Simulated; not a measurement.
Coupled-cluster diagnostics for SnBr₂.

Geometry of the singlet (PBE0-D4/def2-TZVP):

```
atom    x (Å)    y (Å)    z (Å)
 Sn1   0.3740   0.5122   0.8853
 Br2   0.7278   1.0045  -1.5585
 Br3  -1.1018  -1.5167   0.6732
```

In the def2 sets Sn takes a core potential; there is no spin–orbit coupling. Correlated methods freeze 22 core orbitals; core or outer-core shells of Sn, Br are correlated, in sets that lack core-valence functions.

(1) Estimate the CCSD(T) correlation energy, the shares of MP2 and (T), T1 and the reference's ⟨S²⟩ for: charge 0, singlet, own geometry in def2-TZVPP; and the rough time on 4 threads of Arm Neoverse V2 on a shared host.

Results:

(1) 
```tsv
state	basis	correlation (eV)	MP2 share (%)	(T) share (%)	T1	⟨S²⟩ (pure)	wall time
charge 0, singlet, own geometry	def2-TZVPP	-23.740	96.8	3.3	0.011	0.00 (0.00)	6 s
```
Customary marks for T1 are 0.02 (closed shells), 0.045 (open shells) and about 0.05 (3d metals). T1 stays under 0.02 throughout.
